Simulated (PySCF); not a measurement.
# Electron correlation in Si⁺ (silicon, charge +1)

[Ne] 3s1 3p2, high-spin 4P determinant (an excited configuration). All numbers are calculated (PySCF 2.14, the non-relativistic Hamiltonian (point nucleus), in dyall-av2z). Frozen: [Ne]; 3 electrons correlated; the 15 highest virtual orbitals of each spin left out.

| level | correlation energy (mhartree) |
| --- | --- |
| CCSD | -12.52 |
| (T) | -0.03 |
| CCSD(T) | -12.55 |
| CCSDT | -12.56 |
| FCI | -12.56 |

Diagnostics: T1 = 0.0024, D1 = 0.0052, largest double amplitude 0.047, weight of the Hartree-Fock determinant in FCI 0.9879 (4060 determinants).

Task: Is a single reference adequate?

Result: Yes: T1 lies below 0.03 and no double amplitude reaches 0.07.
